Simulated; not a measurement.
Neutral meitnerium, 109 electrons, occupied as [Hg] 5f14 6p5 6d7 7s2 7d1 (a chosen configuration; the ground configuration is not known).

Calculated with a radial shooting solver on a logarithmic mesh with Libxc functionals: scalar-relativistic Kohn-Sham, AM05, spin-unpolarised, spherical densities, finite nucleus; Fermi nuclear charge, rms radius 6.02 fm (estimated from 0.836 A^(1/3) + 0.57 fm).

Energy parts (eV):
total: -1185549.52
kinetic: 1532829.28
electron-nucleus: -3126691.21
Hartree: 425410.98
exchange-correlation: -17098.56

Orbitals (lengths in bohr, moments of r in powers of bohr; r(max) is where P^2 peaks):
orbital  occ.  eigenvalue (eV)    r(max)       <r^4>      <r>   <1/r>
1s          2        -178361.1  0.005674   7.419e-08  0.01034   174.3
2s          2        -35830.86   0.03621   9.205e-06  0.04337   41.19
2p          6        -27457.93   0.03306  0.00001058  0.04308   30.21
3s          2        -9531.407    0.1043   0.0003263   0.1129   14.79
3p          6        -7287.939    0.1120   0.0004645   0.1217   11.80
3d         10        -5842.325   0.09254   0.0003717   0.1120   10.68
4s          2        -2680.871    0.2312    0.006134   0.2411   6.477
4p          6        -1953.891    0.2565    0.009665   0.2684   5.343
4d         10        -1403.656    0.2592     0.01176   0.2771   4.791
4f         14        -880.5879    0.2188     0.01092   0.2640   4.439
5s          2        -679.2080    0.4623     0.09086   0.4783   3.059
5p          6        -438.7629    0.5265      0.1633   0.5508   2.525
5d         10        -241.2088    0.5808      0.2881   0.6249   2.147
6s          2        -121.8952    0.9299       1.715   0.9954   1.364
5f         14         -60.0105    0.6541      0.8426   0.7725   1.685
6p          5         -59.7345     1.128       4.429    1.246   1.051
7s          2         -13.8858     2.180       72.24    2.486  0.5099
6d          7         -13.2796     1.497       25.79    1.833  0.7021
7d          1          -0.7185     9.675       23950    10.59  0.1101

The highest occupied level is 7d at -0.718 eV. The density falls to 0.001 e/bohr^3 at r = 4.25 bohr. Summed over all electrons, <r^2> = 197.3 bohr^2, which gives a Langevin (diamagnetic) susceptibility term of -156 x 10^-6 cm^3/mol. The electron density at the nucleus is 3.065e+07 e/bohr^3 (large components only).

Cost: the run behind this needed 0.32 s on one thread (processor not recorded).
